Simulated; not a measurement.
Born–Oppenheimer molecular dynamics of ClGe2H7O (11 atoms, charge 0, multiplicity 1). It starts at the highest image of a converged band. Of that band: Neighbouring images differ by up to 2.1 eV, so the band resolves the path poorly. A vibrational analysis at the climbing image gives one clearly imaginary mode, 1248i cm⁻¹: a first-order saddle point.

The calculation used RKS PBE-D4/def2-SVP.

```
ensemble                      : NVE (velocity Verlet)
time step                     : 0.5 fs
steps asked                   : 200
starting velocities drawn for : 300 K
seed                          : 4790
```

Frames 0.5 fs apart, positions in Å, forces in eV/Å.

Velocities at 90 fs (Å/ps):

```
Ge -0.96 -3.39 -6.79
Ge 1.87 2.37 14.39
H 17.40 -5.00 -21.80
H -9.49 9.85 28.11
H 16.87 -17.71 60.53
H 14.07 -14.59 -48.15
O -4.58 -7.07 -8.04
H -7.55 0.98 -12.19
Cl -0.97 2.72 -12.01
H -15.41 34.94 12.03
H 25.39 81.62 -16.25
```

```xyz
11
Properties=species:S:1:pos:R:3:forces:R:3 time_fs=90 energy_less_start_eV=-2.027 T=2042
Ge -0.092 -0.512 -0.536 0.48 -0.99 -0.20
Ge 0.315 0.306 3.675 0.02 -0.66 0.02
H -0.124 1.782 3.589 -0.36 -0.02 -0.16
H 1.346 0.363 4.869 -0.10 -0.30 -0.42
H 0.958 -0.126 2.267 -0.21 0.16 0.83
H 1.292 0.226 -0.425 -0.47 -0.09 0.04
O -1.328 0.665 0.131 0.60 -0.88 -0.34
H -2.194 0.214 0.156 -0.13 0.07 0.02
Cl -0.346 -0.929 -2.751 -0.09 0.27 1.02
H -0.006 -2.077 0.130 -0.37 1.63 -0.49
H -0.840 -0.767 4.063 0.63 0.82 -0.31
11
Properties=species:S:1:pos:R:3:forces:R:3 time_fs=90.5 energy_less_start_eV=-2.102 T=2105
Ge -0.092 -0.513 -0.539 0.48 -0.87 -0.26
Ge 0.316 0.307 3.682 0.31 -0.36 0.07
H -0.115 1.780 3.578 -0.36 0.06 -0.16
H 1.341 0.367 4.882 -0.12 -0.30 -0.43
H 0.967 -0.134 2.298 -0.14 0.12 0.64
H 1.298 0.219 -0.450 -0.51 -0.09 0.07
O -1.330 0.662 0.127 0.64 -0.84 -0.34
H -2.198 0.214 0.150 -0.13 0.05 0.02
Cl -0.347 -0.928 -2.757 -0.10 0.25 1.04
H -0.014 -2.058 0.135 -0.35 1.51 -0.48
H -0.826 -0.725 4.054 0.30 0.48 -0.18
11
Properties=species:S:1:pos:R:3:forces:R:3 time_fs=91 energy_less_start_eV=-2.156 T=2151
Ge -0.093 -0.515 -0.542 0.46 -0.72 -0.35
Ge 0.317 0.309 3.689 0.65 0.02 0.12
H -0.108 1.778 3.566 -0.35 0.12 -0.16
H 1.336 0.371 4.895 -0.13 -0.29 -0.42
H 0.974 -0.143 2.331 -0.05 0.07 0.43
H 1.304 0.211 -0.473 -0.54 -0.09 0.11
O -1.332 0.658 0.123 0.67 -0.80 -0.33
H -2.202 0.215 0.144 -0.12 0.03 0.01
Cl -0.347 -0.926 -2.763 -0.11 0.24 1.06
H -0.023 -2.035 0.140 -0.33 1.34 -0.44
H -0.812 -0.682 4.045 -0.13 0.08 -0.03
11
Properties=species:S:1:pos:R:3:forces:R:3 time_fs=91.5 energy_less_start_eV=-2.180 T=2172
Ge -0.093 -0.517 -0.546 0.44 -0.53 -0.45
Ge 0.318 0.310 3.696 1.05 0.48 0.16
H -0.101 1.775 3.554 -0.34 0.18 -0.16
H 1.330 0.374 4.906 -0.14 -0.28 -0.41
H 0.982 -0.151 2.365 0.05 0.00 0.20
H 1.308 0.203 -0.497 -0.56 -0.07 0.15
O -1.335 0.654 0.119 0.67 -0.76 -0.33
H -2.207 0.216 0.138 -0.10 0.01 0.01
Cl -0.348 -0.925 -2.769 -0.12 0.22 1.07
H -0.033 -2.009 0.143 -0.31 1.13 -0.39
H -0.798 -0.639 4.036 -0.65 -0.38 0.15
11
Properties=species:S:1:pos:R:3:forces:R:3 time_fs=92 energy_less_start_eV=-2.170 T=2163
Ge -0.094 -0.519 -0.549 0.40 -0.30 -0.58
Ge 0.319 0.311 3.704 1.50 1.00 0.19
H -0.096 1.774 3.542 -0.31 0.22 -0.16
H 1.324 0.377 4.917 -0.14 -0.26 -0.38
H 0.990 -0.159 2.399 0.17 -0.08 -0.04
H 1.310 0.195 -0.520 -0.57 -0.06 0.19
O -1.336 0.650 0.115 0.67 -0.72 -0.32
H -2.211 0.217 0.132 -0.06 0.01 0.00
Cl -0.348 -0.923 -2.775 -0.13 0.20 1.09
H -0.043 -1.980 0.145 -0.28 0.87 -0.31
H -0.786 -0.597 4.027 -1.24 -0.88 0.33
11
Properties=species:S:1:pos:R:3:forces:R:3 time_fs=92.5 energy_less_start_eV=-2.125 T=2125
Ge -0.094 -0.520 -0.553 0.35 -0.03 -0.74
Ge 0.320 0.312 3.711 1.97 1.54 0.21
H -0.091 1.773 3.529 -0.28 0.25 -0.16
H 1.318 0.379 4.926 -0.14 -0.25 -0.35
H 0.998 -0.167 2.433 0.29 -0.16 -0.29
H 1.312 0.187 -0.543 -0.56 -0.03 0.22
O -1.338 0.646 0.110 0.65 -0.68 -0.32
H -2.216 0.217 0.126 -0.02 0.01 0.00
Cl -0.349 -0.922 -2.780 -0.13 0.18 1.10
H -0.054 -1.949 0.147 -0.26 0.55 -0.19
H -0.776 -0.557 4.020 -1.87 -1.38 0.51
11
Properties=species:S:1:pos:R:3:forces:R:3 time_fs=93 energy_less_start_eV=-2.057 T=2067
Ge -0.095 -0.522 -0.556 0.28 0.30 -0.92
Ge 0.321 0.313 3.718 2.40 2.04 0.23
H -0.086 1.772 3.516 -0.24 0.27 -0.15
H 1.312 0.380 4.935 -0.12 -0.23 -0.30
H 1.007 -0.176 2.466 0.41 -0.25 -0.54
H 1.311 0.179 -0.565 -0.53 0.00 0.26
O -1.340 0.642 0.106 0.62 -0.65 -0.31
H -2.221 0.218 0.120 0.03 0.01 -0.01
Cl -0.349 -0.920 -2.786 -0.14 0.16 1.12
H -0.066 -1.916 0.148 -0.24 0.18 -0.05
H -0.772 -0.520 4.013 -2.47 -1.81 0.67
11
Properties=species:S:1:pos:R:3:forces:R:3 time_fs=93.5 energy_less_start_eV=-1.983 T=2004
Ge -0.095 -0.524 -0.560 0.21 0.66 -1.14
Ge 0.322 0.315 3.725 2.70 2.43 0.27
H -0.083 1.772 3.503 -0.20 0.26 -0.15
H 1.305 0.381 4.943 -0.11 -0.21 -0.24
H 1.017 -0.186 2.499 0.52 -0.34 -0.75
H 1.310 0.171 -0.587 -0.49 0.03 0.29
O -1.342 0.638 0.102 0.59 -0.60 -0.31
H -2.226 0.219 0.114 0.08 0.01 -0.01
Cl -0.350 -0.919 -2.792 -0.15 0.14 1.13
H -0.078 -1.884 0.149 -0.22 -0.24 0.13
H -0.773 -0.487 4.008 -2.95 -2.13 0.79
11
Properties=species:S:1:pos:R:3:forces:R:3 time_fs=94 energy_less_start_eV=-1.921 T=1952
Ge -0.095 -0.526 -0.563 0.14 1.06 -1.38
Ge 0.324 0.316 3.732 2.81 2.66 0.31
H -0.079 1.773 3.489 -0.15 0.24 -0.14
H 1.298 0.381 4.951 -0.09 -0.19 -0.16
H 1.028 -0.196 2.529 0.61 -0.43 -0.93
H 1.308 0.163 -0.608 -0.44 0.07 0.32
O -1.343 0.633 0.097 0.56 -0.56 -0.31
H -2.231 0.220 0.108 0.13 0.00 -0.02
Cl -0.351 -0.918 -2.797 -0.15 0.12 1.13
H -0.091 -1.851 0.150 -0.20 -0.70 0.34
H -0.781 -0.460 4.005 -3.22 -2.28 0.84
11
Properties=species:S:1:pos:R:3:forces:R:3 time_fs=94.5 energy_less_start_eV=-1.888 T=1924
Ge -0.096 -0.527 -0.567 0.06 1.45 -1.64
Ge 0.325 0.318 3.740 2.68 2.70 0.36
H -0.076 1.774 3.475 -0.10 0.21 -0.12
H 1.291 0.381 4.958 -0.06 -0.17 -0.08
H 1.041 -0.207 2.557 0.67 -0.49 -1.05
H 1.304 0.155 -0.628 -0.38 0.12 0.34
O -1.345 0.629 0.093 0.54 -0.50 -0.30
H -2.235 0.221 0.102 0.17 0.00 -0.02
Cl -0.351 -0.916 -2.802 -0.16 0.10 1.14
H -0.105 -1.821 0.152 -0.18 -1.17 0.57
H -0.797 -0.438 4.004 -3.22 -2.23 0.82
11
Properties=species:S:1:pos:R:3:forces:R:3 time_fs=95 energy_less_start_eV=-1.887 T=1922
Ge -0.096 -0.529 -0.571 -0.03 1.81 -1.89
Ge 0.326 0.319 3.747 2.31 2.55 0.39
H -0.074 1.776 3.461 -0.05 0.16 -0.11
H 1.284 0.380 4.965 -0.04 -0.15 0.01
H 1.055 -0.220 2.583 0.69 -0.54 -1.11
H 1.300 0.147 -0.647 -0.30 0.16 0.36
O -1.346 0.624 0.088 0.52 -0.44 -0.30
H -2.239 0.222 0.096 0.19 -0.01 -0.03
Cl -0.352 -0.915 -2.808 -0.17 0.07 1.15
H -0.118 -1.793 0.156 -0.18 -1.61 0.79
H -0.820 -0.422 4.005 -2.94 -2.01 0.73
11
Properties=species:S:1:pos:R:3:forces:R:3 time_fs=95.5 energy_less_start_eV=-1.912 T=1943
Ge -0.097 -0.531 -0.574 -0.11 2.10 -2.11
Ge 0.328 0.321 3.754 1.76 2.26 0.40
H -0.071 1.778 3.446 -0.01 0.10 -0.09
H 1.276 0.379 4.972 -0.01 -0.13 0.10
H 1.071 -0.233 2.606 0.67 -0.56 -1.11
H 1.294 0.140 -0.666 -0.22 0.21 0.38
O -1.347 0.620 0.084 0.51 -0.37 -0.30
H -2.243 0.223 0.090 0.20 -0.03 -0.03
Cl -0.352 -0.913 -2.813 -0.17 0.05 1.15
H -0.133 -1.769 0.161 -0.17 -1.98 0.99
H -0.851 -0.410 4.007 -2.44 -1.67 0.60
```

Of the whole run (100 fs, mean temperature of the second half 1821 K): The conserved energy stayed within 0.41 meV per atom of its start (net change -0.09 meV per atom), so the integration is sound. The kinetic energy rose, since the run started high on the potential surface and went downhill. It ends in pieces (ClGeH3O + GeH4), so much of that is their flight and rotation, not heat. A run of 0.1 ps of so small a system gives no equilibrium averages. The orbitals stay closed-shell, which can raise the energy where a bond breaks towards radicals; this wasn't checked here.

Run time: 5 min on 4 threads of Arm Neoverse V1 (shared host), peak memory 0.23 GiB.
